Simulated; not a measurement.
Ionisation ladder of polonium, from Po8+ to Po11+. Each ion is in the ground configuration listed by NIST, and IE = E(next ion) - E(this ion). Method: non-relativistic Kohn-Sham, PBE, spin-polarised, spherical densities, point nucleus; open shells are filled with parallel spins first (spin-orbit coupling, left out, can overturn this in heavy ions); relativity is left out, which matters for an element this heavy; computed with a radial shooting solver on a logarithmic mesh with Libxc functionals.

species	configuration	E (hartree)	IE, Delta-SCF (eV)	-e(HOMO) (eV)	HOMO	IE, NIST (eV)	kind	error (eV)
Po8+	[Xe] 4f14 5d8	-20663.8495	149.92	140.24	5d down	146	theory	+3.8
Po9+	[Xe] 4f14 5d7	-20658.3402	169.58	159.67	5d down	166	theory	+3.6
Po10+	[Xe] 4f14 5d6	-20652.1084	189.64	179.54	5d down	186	theory	+3.6
Po11+	[Xe] 4f14 5d5	-20645.1393	216.08	205.43	5d up	209	theory	+7.1

Reference values: NIST Atomic Spectra Database (exp. = measured, semi-emp. = semi-empirical, theory = theoretical value adopted there). The ionisation energy per charge of the ion left behind rises most, in proportion, at Po11+ ([Xe] 4f14 5d5), from 17.240 to 18.006 eV. Relativity is left out here, which matters for elements this heavy. Open shells are spherical and high-spin; term and fine-structure splittings are not resolved.

Time and hardware: 5 timed runs behind this took 0.27 to 4.8 s of wall time each (median 0.29 s), on one thread (processor not recorded).
